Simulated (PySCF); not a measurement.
CH$_{4}$Si, triplet, at a GFN2-xTB geometry (a higher spin typed on purpose: for a closed-shell molecule this is an excited state); PBE0/def2-SVP, IEF-PCM(2-propanol) run with PySCF.

The PySCF input:
```python
from pyscf import gto, scf, dft, solvent

mol = gto.M(
    atom='''
C    -1.224263   -0.028558    0.103023
Si    0.604235   -0.020371   -0.113935
H    -1.698612    0.410994    0.967765
H    -1.909038   -0.462422   -0.604276
H     1.320439   -0.806216    0.885938
H     1.173496    1.314189   -0.272477
''',
    basis='def2-svp',
    charge=0,
    spin=2,
    verbose=4,
)

mf = dft.UKS(mol)
mf.xc = 'pbe0'
mf = mf.PCM()
mf.with_solvent.method = 'IEF-PCM'
mf.with_solvent.eps = 19.264
mf.kernel()
mf.analyze()
```

Question: Write the output that PySCF gives for this input, abridged.

Answer: 
```
PySCF version 2.14.0

[INPUT] verbose = 4
[INPUT] num. atoms = 6
[INPUT] num. electrons = 24
[INPUT] charge = 0
[INPUT] spin (= nelec alpha-beta = 2S) = 2
[INPUT] symmetry False subgroup None
[INPUT] Mole.unit = angstrom
[INPUT] Symbol           X                Y                Z      unit          X                Y                Z       unit  Magmom
[...]
nuclear repulsion = 49.3273631859996
number of shells = 26
number of NR pGTOs = 88
number of NR cGTOs = 52
basis = def2-svp
ecp = {}

******** <class 'pyscf.solvent._attach_solvent.PCMUKS'> ********
method = PCMUKS
initial guess = minao
damping factor = 0
level_shift factor = 0
DIIS = <class 'pyscf.scf.diis.CDIIS'>
diis_start_cycle = 1
diis_space = 8
diis_damp = 0
SCF conv_tol = 1e-09
SCF conv_tol_grad = None
SCF max_cycles = 50
direct_scf = True
direct_scf_tol = 1e-13
number electrons alpha = 13  beta = 11
XC library pyscf.dft.libxc version 7.1.2
    S. Lehtola, C. Steigemann, M. J. T. Oliveira, and M. A. L. Marques,  SoftwareX 7, 1–5 (2018)
XC functionals = pbe0
    C. Adamo and V. Barone,  J. Chem. Phys. 110, 6158 (1999)
    M. Ernzerhof and G. E. Scuseria,  J. Chem. Phys. 110, 5029 (1999)
radial grids:
    Treutler-Ahlrichs [JCP 102, 346 (1995); DOI:10.1063/1.469408] (M4) radial grids

becke partition: Becke, JCP 88, 2547 (1988); DOI:10.1063/1.454033
pruning grids: <function nwchem_prune>
grids dens level: 3
symmetrized grids: False
atomic radii adjust function: <function treutler_atomic_radii_adjust>
small_rho_cutoff = 0
******** <class 'pyscf.solvent.pcm.PCM'> (In testing) ********

WARN: PCM is an experimental feature. It is still in testing.
Features and APIs may be changed in the future.

lebedev_order = 29 (302 grids per sphere)
eps = 19.264
frozen = False
Set gradient conv threshold to 3.16228e-05
tot grids = 72536
PCM E_diel = -0.000212131186217432
Solvent Energy = -0.000212131186217432
init E= -329.460801476884

PCM E_diel = -0.00105839416347896
Solvent Energy = -0.00105839416347896
cycle= 1 E= -329.575591112139  delta_E= -0.115  |g|= 0.12  |ddm|= 1.64
PCM E_diel = -0.00116109843287339
Solvent Energy = -0.00116109843287339
cycle= 2 E= -329.580865694724  delta_E= -0.00527  |g|= 0.0997  |ddm|= 0.244
PCM E_diel = -0.00101224685350357
Solvent Energy = -0.00101224685350357
cycle= 3 E= -329.586806552368  delta_E= -0.00594  |g|= 0.0181  |ddm|= 0.119
PCM E_diel = -0.00100019199712899
Solvent Energy = -0.00100019199712899
[...]
converged SCF energy = -329.587107722995  <S^2> = 2.0044486  2S+1 = 3.0029643
Total Energy =                        -329.587107722995029
[...]
spin_pop of  0 C 3py       0.00639
spin_pop of  0 C 3pz       0.00192
spin_pop of  0 C 3dxy      0.00007
spin_pop of  0 C 3dyz     -0.00062
spin_pop of  0 C 3dz^2    -0.00002
spin_pop of  0 C 3dxz      0.00013
spin_pop of  0 C 3dx2-y2   -0.00072
spin_pop of  1 Si 1s        0.00000
spin_pop of  1 Si 2s        0.00001
spin_pop of  1 Si 3s        0.12061
spin_pop of  1 Si 4s        0.00252
spin_pop of  1 Si 2px      -0.00000
spin_pop of  1 Si 2py       0.00000
spin_pop of  1 Si 2pz       0.00002
spin_pop of  1 Si 3px       0.01313
spin_pop of  1 Si 3py       0.18509
spin_pop of  1 Si 3pz       0.62281
spin_pop of  1 Si 4px      -0.00085
spin_pop of  1 Si 4py       0.00050
spin_pop of  1 Si 4pz       0.00054
spin_pop of  1 Si 3dxy      0.00479
spin_pop of  1 Si 3dyz      0.00000
spin_pop of  1 Si 3dz^2    -0.00001
spin_pop of  1 Si 3dxz      0.00142
spin_pop of  1 Si 3dx2-y2   -0.00058
spin_pop of  2 H 1s       -0.00098
spin_pop of  2 H 2s        0.00052
spin_pop of  2 H 2px      -0.00005
spin_pop of  2 H 2py       0.00027
spin_pop of  2 H 2pz       0.00004
spin_pop of  3 H 1s       -0.02163
spin_pop of  3 H 2s        0.00016
spin_pop of  3 H 2px      -0.00004
spin_pop of  3 H 2py       0.00027
spin_pop of  3 H 2pz       0.00003
spin_pop of  4 H 1s        0.03336
spin_pop of  4 H 2s        0.00060
spin_pop of  4 H 2px      -0.00004
spin_pop of  4 H 2py       0.00023
spin_pop of  4 H 2pz      -0.00008
spin_pop of  5 H 1s        0.03336
spin_pop of  5 H 2s        0.00060
spin_pop of  5 H 2px      -0.00003
spin_pop of  5 H 2py       0.00002
spin_pop of  5 H 2pz       0.00012
 ** Mulliken Spin Density (per atom)  **
spin density of  0 C =      1.00329
spin density of  1 Si =      0.94998
spin density of  2 H =     -0.00021
spin density of  3 H =     -0.02121
spin density of  4 H =      0.03407
spin density of  5 H =      0.03407
 ** Mulliken pop alpha/beta on meta-lowdin orthogonal AOs **
 ** Mulliken pop       alpha | beta **
In total            13.00000 | 11.00000
 ** Mulliken atomic charges   ( Nelec_alpha | Nelec_beta ) **
charge of  0C =     -0.42097  (     3.71213      2.70884 )
charge of  1Si =      0.32531  (     7.31234      6.36235 )
charge of  2H =      0.12834  (     0.43572      0.43594 )
charge of  3H =      0.13359  (     0.42260      0.44381 )
charge of  4H =     -0.08315  (     0.55861      0.52454 )
charge of  5H =     -0.08312  (     0.55860      0.52452 )
Dipole moment(X, Y, Z, Debye): -0.87822,  0.09568,  0.28599
```
